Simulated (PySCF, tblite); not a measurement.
A set of runs on `[H]/N=C\c1c[c]c(F)cc1` [radical]; the geometry of each is named by its level. Settings lines and outputs come from a driver script.

C7H5FN (doublet state).
SMILES with atom numbers: `[H]/[N:1]=[CH:2]\[c:3]1[cH:4][c:5][c:6]([F:7])[cH:8][cH:9]1` (hydrogens: H10 on N1; H11 on C2; H12 on C4; H13 on C8; H14 on C9)

Step 1: GFN2-xTB geometry optimisation, gas phase (tblite 0.8.0) (from a force-field or distance-geometry start)
```json
{"job": {"kind": "relax", "xc": "GFN2-xTB", "basis": "xTB"}, "charge": 0, "multiplicity": 2}
```
```
step      E/eV     max force
  0    -681.35237    2.951
  1    -681.46240    2.900
  2    -681.52520    0.563
...
 15    -681.55769    0.020
 16    -681.55773    0.016
 17    -681.55777    0.013
 18    -681.55779    0.010
 19    -681.55780    0.008
```

Energy lowered by 4.7 kcal/mol over 19 steps; largest atomic force 0.008 eV/Å at the end. «max force» is the largest atomic force in eV/Å.

Step 2: GFN2-xTB harmonic vibrations, gas phase (tblite 0.8.0) (on the GFN2-xTB geometry)
```json
{"job": {"kind": "ir", "xc": "GFN2-xTB", "basis": "xTB"}, "charge": 0, "multiplicity": 2}
```
```
(table of modes left out)
```

36 modes from 48 to 3319 cm⁻¹ (unscaled, harmonic); zero-point energy 61.0 kcal/mol; all wavenumbers are real at this level.

Step 3: UKS B3LYP, pcH-1 on C F H N, non-relativistic, mean-field spin-orbit, GIAO (PySCF 2.14.0) (on the GFN2-xTB geometry)
```json
{"job": {"kind": "epr", "basis": "pcH-1"}, "charge": 0, "multiplicity": 2}
```
```
...
E = -424.26062712 Eh   <S^2> = 0.7570 (exact 0.7500)
g shifts (ppm)      1          2          3
  rmc          -163       -163       -163
  gc             30         12         -7
  oz_so        -652        -88        596
  total        -784       -239        426
hyperfine (MHz)  atom isotope    a_iso     a_fc   dipolar eigenvalues
    0   14N       0.93       0.93     -0.53      0.22      0.30
    1   13C       1.04       1.04     -1.76     -0.83      2.60
    2   13C      37.10      37.10     -7.07     -3.31     10.38
    3   13C       4.39       4.39    -13.77     -0.94     14.71
    4   13C     411.07     411.07    -78.65    -62.09    140.74
    5   13C     -11.48     -11.48    -15.85     -6.35     22.20
    6   19F      59.68      59.68    -38.85    -13.58     52.43
    7   13C      25.32      25.32     -5.02     -1.24      6.26
    8   13C      -5.01      -5.01     -5.92      2.17      3.74
    9    1H       1.93       1.93     -1.62     -0.16      1.78
   10    1H      13.32      13.32     -1.16     -0.52      1.69
   11    1H      69.99      69.99     -6.85     -5.67     12.51
   12    1H      25.52      25.52     -2.76     -1.92      4.68
   13    1H       3.82       3.82     -1.58      0.31      1.28
```

⟨S²⟩ 0.757; g_iso 2.0021. rmc, gc and oz_so are the mass-correction, gauge-correction and orbital-Zeeman/spin–orbit parts of the g shift along its three principal axes; a_iso is the isotropic hyperfine coupling and a_fc its Fermi-contact part. The log counts atoms from 0, this text from 1.

CPU time on Arm Neoverse V2, one thread, no GPU, shared host?

Step 3 CPU time: 66 s.

Geometry of the electronic-property runs (GFN2-xTB):
```
atom  x, y, z in Å
N1     2.9916   -0.2136   -0.2765
C2     1.9721    0.5024   -0.1205
C3     0.5575    0.1198   -0.0373
C4     0.1636   -1.2261   -0.1384
C5    -1.1556   -1.5263   -0.0572
C6    -2.1316   -0.5843    0.1206
F7    -3.4311   -0.9050    0.1977
C8    -1.7627    0.7558    0.2249
C9    -0.4266    1.0912    0.1440
H10    2.8305   -1.2161   -0.3594
H11    2.1548    1.5715   -0.0319
H12    0.9062   -1.9989   -0.2787
H13   -2.5319    1.4999    0.3661
H14   -0.1374    2.1293    0.2242
```

 (This holds for the electronic-property runs.)

One conformer stands for the species.
